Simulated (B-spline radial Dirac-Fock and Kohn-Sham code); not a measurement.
# Form factor and incoherent scattering function of Pu⁶⁶⁺

System: plutonium as Pu⁶⁶⁺ in the configuration [Ar] 3d10.

The computed values come from an atomic code on a B-spline grid: Dirac-Fock orbitals of the configuration average with a finite nucleus. f₀ is the Fourier transform of the spherical electron density, S the Waller-Hartree incoherent function, and s = sin θ/λ. The electron scattering factor follows from the Mott-Bethe formula f_e = 0.023934 Å⁻¹·(Z − f₀)/s².

```csv
s (Å⁻¹),f₀,S,f_e (Å)
0,28.000,0.000,–
0.09,27.976,0.021,195.090
0.11,27.964,0.031,130.621
0.14,27.941,0.050,80.666
0.17,27.913,0.073,54.731
0.2,27.880,0.101,39.563
0.24,27.827,0.146,27.496
0.29,27.748,0.212,18.855
0.35,27.634,0.308,12.967
0.42,27.474,0.441,9.026
0.51,27.230,0.645,6.144
0.61,26.907,0.914,4.316
0.74,26.411,1.323,2.954
0.89,25.741,1.871,2.062
1.07,24.815,2.621,1.446
1.3,23.472,3.690,0.999
1.56,21.800,4.996,0.710
1.88,19.624,6.659,0.504
2.27,16.971,8.649,0.358
2.74,14.016,10.864,0.255
3.3,11.094,13.158,0.182
3.98,8.539,15.462,0.129
4.81,6.653,17.707,0.090
```

f₀ starts at the number of electrons, 28, and has fallen to half at s ≈ 2.74 Å⁻¹. The sum of ⟨r²⟩ over the electrons is 0.4095 bohr². For an ion f_e diverges as s goes to zero, because of the net charge.
